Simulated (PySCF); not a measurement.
Isomers of C6H11NOSi, mass 141.061 u with the commonest isotopes. Method: PBE0/pcSseg-1 in PySCF (dipole) on a GFN2-xTB geometry, gas phase. One conformer each, none proved a minimum here; rigid rotors.

Question: Order these by out-of-plane moment Σ m c² = (Ia + Ib − Ic)/2, smallest first.
A. `[CH3:1][SiH2:2][CH2:3][CH2:4][c:5]1[n:6][cH:7][cH:8][o:9]1` with C1–Si2–C3–C4 -66°, Si2–C3–C4–C5 67°, C3–C4–C5–N6 -118°
B. `[CH3:1][SiH2:2][CH2:3]/[CH:4]=[CH:5]/[O:6][CH2:7][C:8]#[N:9]` with C1–Si2–C3–C4 63°, Si2–C3–C4–C5 -105°, C4–C5–O6–C7 1°, C5–O6–C7–C8 179°
C. `[CH2:1]=[CH:2][CH2:3][C@@H:4]([C:5]#[N:6])[O:7][SiH2:8][CH3:9]` with C1–C2–C3–C4 121°, C2–C3–C4–C5 61°, C3–C4–O7–Si8 158°, C4–O7–Si8–C9 -178°
D. `[CH2:1]=[N:2][C:3](=[O:4])/[CH:5]=[CH:6]\[SiH:7]([CH3:8])[CH3:9]` with C1–N2–C3–O4 86°, N2–C3–C5–C6 -177°, C5–C6–Si7–C8 -172°
E. `[N:1]#[C:2][C@@H:3]1[CH2:4][CH2:5][O:6][SiH2:7][CH2:8][CH2:9]1` with C2–C3–C4–C5 -37°, C3–C4–C5–O6 -71°, C4–C5–O6–Si7 9°, C5–O6–Si7–C8 45°

Answer: C (34.44 u·Å²), D (39.82 u·Å²), B (50.30 u·Å²), A (62.58 u·Å²), E (91.49 u·Å²).

Question: Order these by dipole moment, smallest first.
A. `[N:1]#[C:2][C@@H:3]1[CH2:4][CH2:5][O:6][SiH2:7][CH2:8][CH2:9]1` with C2–C3–C4–C5 -37°, C3–C4–C5–O6 -71°, C4–C5–O6–Si7 9°, C5–O6–Si7–C8 45°
B. `[CH2:1]=[N:2][C:3](=[O:4])/[CH:5]=[CH:6]\[SiH:7]([CH3:8])[CH3:9]` with C1–N2–C3–O4 86°, N2–C3–C5–C6 -177°, C5–C6–Si7–C8 -172°
C. `[CH3:1][SiH2:2][CH2:3][CH2:4][c:5]1[n:6][cH:7][cH:8][o:9]1` with C1–Si2–C3–C4 -66°, Si2–C3–C4–C5 67°, C3–C4–C5–N6 -118°
D. `[CH2:1]=[CH:2][CH2:3][C@@H:4]([C:5]#[N:6])[O:7][SiH2:8][CH3:9]` with C1–C2–C3–C4 121°, C2–C3–C4–C5 61°, C3–C4–O7–Si8 158°, C4–O7–Si8–C9 -178°

Answer: C (1.62 D), D (3.49 D), B (3.65 D), A (4.03 D).

Question: Order these by rotational constant A, largest first.
A. `[N:1]#[C:2][C@@H:3]1[CH2:4][CH2:5][O:6][SiH2:7][CH2:8][CH2:9]1` with C2–C3–C4–C5 -37°, C3–C4–C5–O6 -71°, C4–C5–O6–Si7 9°, C5–O6–Si7–C8 45°
B. `[CH3:1][SiH2:2][CH2:3][CH2:4][c:5]1[n:6][cH:7][cH:8][o:9]1` with C1–Si2–C3–C4 -66°, Si2–C3–C4–C5 67°, C3–C4–C5–N6 -118°
C. `[CH2:1]=[CH:2][CH2:3][C@@H:4]([C:5]#[N:6])[O:7][SiH2:8][CH3:9]` with C1–C2–C3–C4 121°, C2–C3–C4–C5 61°, C3–C4–O7–Si8 158°, C4–O7–Si8–C9 -178°
D. `[CH3:1][SiH2:2][CH2:3]/[CH:4]=[CH:5]/[O:6][CH2:7][C:8]#[N:9]` with C1–Si2–C3–C4 63°, Si2–C3–C4–C5 -105°, C4–C5–O6–C7 1°, C5–O6–C7–C8 179°
E. `[CH2:1]=[N:2][C:3](=[O:4])/[CH:5]=[CH:6]\[SiH:7]([CH3:8])[CH3:9]` with C1–N2–C3–O4 86°, N2–C3–C5–C6 -177°, C5–C6–Si7–C8 -172°

Answer: D (3444 MHz), E (3332 MHz), B (2373 MHz), C (2324 MHz), A (1924 MHz).

```csv
SMILES,point group,Ia (u·Å²),Ib (u·Å²),Ic (u·Å²),κ,μa (D),μb (D),μc (D)
C[SiH2]CCc1ncco1,C1,213.00,509.93,597.78,-0.81,0.68,0.19,1.46
C=CC[C@@H](C#N)O[SiH2]C,C1,217.43,742.38,890.92,-0.87,0.52,3.36,0.79
N#C[C@@H]1CCO[SiH2]CC1,C1,262.73,404.72,484.48,-0.53,0.73,0.75,3.89
C=NC(=O)/C=C\[SiH](C)C,C1,151.67,710.26,782.29,-0.95,2.86,2.26,0.06
C[SiH2]C/C=C/OCC#N,C1,146.73,1090.46,1136.59,-0.99,3.82,1.10,0.85
```

Timing: 5 timed runs behind this (PBE0/pcSseg-1 NMR shielding; inputs of 20 atoms) needed 41 to 50 s of wall time each (median 46 s), on one thread of Arm Neoverse V1 or Arm Neoverse V2. The hosts were shared with other jobs, which can slow a run.
